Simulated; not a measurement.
## A basis-limit estimate, worked out

An elementary step of C₂H₈OSi, singlet (C₂H₈OSi (CO[SiH2]C) → CH₆Si ([CH3][SiH3]) + CH₂O ([CH2][O]); bonds formed: Si1–H4; bonds broken: Si1–O2, C3–H4). “Start” is the structure reached by relaxing down from the saddle towards the reactants; PBE0-D4/def2-TZVP structures. The saddle:

```
12
angstrom
Si -0.2973 0.6915 0.3560
O 1.3686 -0.6857 0.2810
C 0.5166 -1.3573 0.9489
H -0.7662 -0.7238 0.9497
H 0.5530 1.3999 1.3324
H -1.6829 1.2466 0.6170
C -0.1040 0.7699 -1.4869
H 0.5708 -1.3888 2.0532
H 0.0855 -2.2857 0.5291
H -0.6920 1.6100 -1.8676
H -0.4935 -0.1456 -1.9388
H 0.9412 0.8692 -1.7740
```

Basis: def2-TZVPP and def2-QZVPP; cores frozen in the correlated methods.

Energies in eV:

| quantity | saddle | start |
| --- | --- | --- |
| Hartree–Fock, triple zeta (X = 3) | -12086.33250 | -12090.25269 |
| Hartree–Fock, quadruple zeta (X = 4) | -12086.79531 | -12090.71941 |
| MP2 correlation, X = 3 | -20.01438 | -19.57219 |
| MP2 correlation, X = 4 | -21.40665 | -20.96309 |
| CCSD(T) correlation, X = 3 | -22.04654 | -21.57066 |

Task: Work out the barrier at the basis limit: extrapolate Hartree–Fock as E(X) = E∞ + A exp(−7.88 √X) and the MP2 correlation as E(X) = E∞ + B X^−2.97 (the exponents that Neese and Valeev fitted for def2-TZVPP and QZVPP), then add CCSD(T) − MP2 in triple zeta.

Result: Each step is linear, so take the differences first (saddle − start): Hartree–Fock 3.92019 (X = 3) and 3.92410 (X = 4); MP2 correlation -0.44219 and -0.44356; CCSD(T) correlation -0.47588.
Two points give E∞ = E(4) + w [E(4) − E(3)], with w = 1/(exp(7.88 (2 − √3)) − 1) = 0.1377 for Hartree–Fock and w = 1/((4/3)^2.97 − 1) = 0.7407 for the correlation.
Hartree–Fock: 3.92410 + 0.1377 × 0.00391 = 3.9246 eV.
MP2 correlation: -0.44356 + 0.7407 × (-0.00137) = -0.4446 eV.
CCSD(T) − MP2: -0.47588 − (-0.44219) = -0.0337 eV.
Sum: 3.9246 + (-0.4446) + (-0.0337) = 3.4463 eV, or 79.47 kcal/mol. Plain CCSD(T) in triple zeta gives 3.4443 eV, so the larger basis shifts the result by 0.0020 eV.

No T1 diagnostic of these runs exceeds 0.016.

Labels in which every atom is bracketed show which atoms are joined, not bond orders.

For scale, one of the runs: CCSD(T)/def2-TZVPP, 247 basis functions, launched by `dft run in.yaml --threads 4 --pin off --events-out ev --progress --plain --max-ram 9574MiB`. Time: 2 min of wall clock on 4 CPU threads of an Arm Neoverse V1; the host was shared. Peak host memory: 5.1 GiB.
